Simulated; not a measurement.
Basis sets compared for AlH2(NCS) (CH2AlNS). Charge 0, multiplicity 1. Geometry r2SCAN-D4/def2-TZVP. The program on 4 threads of Arm Neoverse V1 on a shared host; times are rough, and most runs start from earlier orbitals.

```
atom   x (Å)   y (Å)   z (Å)
 Al1  -0.607   0.273   1.129
  H2   0.260   0.936   2.263
  H3  -2.133  -0.094   1.236
  N4   0.208  -0.085  -0.412
  C5   0.769  -0.345  -1.436
  S6   1.504  -0.685  -2.781
```

Binding counts from free atoms (Al doublet, H doublet, N quartet, C triplet, S triplet) in the same basis, without a counterpoise term.

```
                          level  functions  energy (Eh)  HOMO (eV)  LUMO (eV)  binding per atom (eV)  wall time
                      HF/STO-3G         30    -724.5081      -5.48       7.07                   3.03      0.1 s
                       HF/6-31G         48    -732.8297      -9.80       0.52                   2.02      0.2 s
                PBE-D4/def2-SVP         74    -734.0232      -6.17      -2.70                   3.93      0.5 s
               PBE-D4/def2-TZVP        148    -734.3537      -6.28      -2.77                   3.90        1 s
            r2SCAN-D4/def2-TZVP        148    -734.6645      -6.54      -2.48                   3.79      2.2 s
               PBE0-D4/def2-SVP         74    -734.0761      -7.32      -1.98                   3.78     0.65 s
PBE0-D4/def2-TZVP (with forces)        148    -734.4039      -7.39      -2.03                   3.76      1.6 s
```

Q: Estimate the rows for PBE-D4/def2-TZVPD, r2SCAN-D4/def2-TZVPD, PBE0-D4/def2-TZVPD.

A: 
```csv
level,functions,energy (Eh),HOMO (eV),LUMO (eV),binding per atom (eV),wall time
PBE-D4/def2-TZVPD,181,-734.3546,-6.31,-2.80,3.90,1.6 s
r2SCAN-D4/def2-TZVPD,181,-734.6652,-6.55,-2.49,3.79,3.1 s
PBE0-D4/def2-TZVPD,181,-734.4047,-7.41,-2.05,3.76,1.9 s
```
